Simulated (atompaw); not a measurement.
## Pseudopotential generation for tantalum (Ta): PAW (atompaw), PBE, scalar-relativistic.

```json
{"Element": "tantalum (Ta)", "Generator": "atompaw 4.2.0.5", "Type": "PAW", "Functional": "PBE", "Relativity": "scalar-relativistic", "Frozen core": "[Xe] 4f14", "Valence charge": "5", "Reference configuration": "5d4 6s1 6p0", "Partial waves": "6s (bound): rc 2.30 bohr; 6s channel at 0.5 Ry: rc 3.00 bohr; 6p (bound, empty): rc 3.00 bohr; 6p channel at 2.3 Ry: rc 3.00 bohr; 5d (bound): rc 1.85 bohr; 5d channel at 1.15 Ry: rc 3.00 bohr", "Local potential": "vpsmatchnc scheme with l = 3 at 1 Ry, radius 2.80 bohr", "Core correction": "smooth core density matched at 1.90 bohr", "Augmentation charge": "sinc compensation charge, radius 2.90 bohr; PAW radius 3.00 bohr; waves and projectors: custom polynom2 7 10 vanderbiltortho"}
```

All-electron outer shells of the reference configuration (PBE, scalar-relativistic, ld1.x):

```tsv
shell	level (eV)	outermost node (bohr)	outermost maximum (bohr)
5p	-37.84	0.58	1.13
4f	-23.01	–	0.44
6s	-4.96	1.33	2.81
5d	-2.64	0.65	1.60
6p	-1.21	1.61	4.09
```

Task: Is a potential produced?

Result: No. atompaw 4.2.0.5 stopped with "atompaw: The overlap operator has at least one negative eigenvalue!": the overlap operator built from these waves and projectors is not positive definite.

Time and hardware: the atompaw run behind this lasted 16 s of wall time on one thread (processor not recorded).
